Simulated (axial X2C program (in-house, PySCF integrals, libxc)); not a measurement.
Potential curves of LiAt, two-component

Computed with an in-house relativistic program for diatomic molecules. Two-component (2c) means X2C with spin–orbit coupling and atomic mean-field two-electron Coulomb and Gaunt terms. Basis: At dyall-cv3z [12s14p10d5f1g], Li dyall-cv3z [7s8p2d] (cores contracted in-house); Gaussian nuclei, density fitting, unrestricted open shells. Masses: At 209.987 u, Li 7.016 u.

State: Ω = 0 (closed shell). Energies in kJ/mol from the fragments at the same level (At + Li). Fits are polynomials in 1 − R0/R over 0.85 to 1.23 times the lowest point R0.

```json
{"R (Å)": "2.1715", "MP2": "-204.65", "PBE0": "-217.38", "HF": "-122.94"}
{"R (Å)": "2.2714", "MP2": "-228.66", "PBE0": "-238.68", "HF": "-146.84"}
{"R (Å)": "2.3462", "MP2": "-239.62", "PBE0": "-247.88", "HF": "-157.70"}
{"R (Å)": "2.4211", "MP2": "-245.93", "PBE0": "-252.80", "HF": "-163.91"}
{"R (Å)": "2.4960", "MP2": "-248.54", "PBE0": "-254.19", "HF": "-166.41"}
{"R (Å)": "2.5834", "MP2": "-247.96", "PBE0": "-252.42", "HF": "-165.69"}
{"R (Å)": "2.6707", "MP2": "-244.39", "PBE0": "-247.93", "HF": "-161.96"}
{"R (Å)": "2.7830", "MP2": "-236.60", "PBE0": "-239.15", "HF": "-153.95"}
{"R (Å)": "2.9203", "MP2": "-223.75", "PBE0": "-225.50", "HF": "-140.83"}
{"R (Å)": "3.1200", "MP2": "-201.32", "PBE0": "-202.51", "HF": "-118.06"}
```

Correlated methods: 8 electrons correlated (number of frozen shells: At 5 s, 4 p, 3 d, 1 f; Li 1 s), 206 virtual spin orbitals or spinors in MP2.

The state is one determinant whose occupation by symmetry is held fixed; it was picked as the lowest of a PBE0 search that is not exhaustive. Closed shells are restricted here (equal orbitals for both partners); the stretched side of such a curve lies too high. Dissociation energies refer to the lowest single-determinant-based atoms at the same level and basis. Without a current term, density functionals place determinants with orbital angular momentum somewhat too high. With the outer-core shells frozen, correlated bond lengths of heavy atoms tend to come out a few hundredths of an ångström too long. MP2 and coupled cluster on one determinant become unreliable at the stretched end.

(1) What are Re, ωe and De at the MP2 level?

(2) Fit the PBE0 curve near its minimum: give the equilibrium distance, the harmonic wavenumber and the well depth.

(3) Fit the HF curve near its minimum: give the equilibrium distance, the harmonic wavenumber and the well depth.

## Answers

(1) At MP2, 2c: Re = 2.524 Å, ωe ≈ 443 cm⁻¹, De = 2.58 eV to At + Li; Be follows as 0.39 cm⁻¹.

(2) At PBE0, 2c: Re = 2.494 Å, ωe ≈ 449 cm⁻¹, De = 2.63 eV to At + Li; Be follows as 0.399 cm⁻¹.

(3) At HF, 2c: Re = 2.521 Å, ωe ≈ 446 cm⁻¹, De = 1.73 eV to At + Li; Be follows as 0.391 cm⁻¹.

Run times: 3 timed runs behind this (inputs of 2 atoms) needed 7.2 to 10 s of wall time each, on one thread of Arm Neoverse N1. The hosts were shared with other jobs.
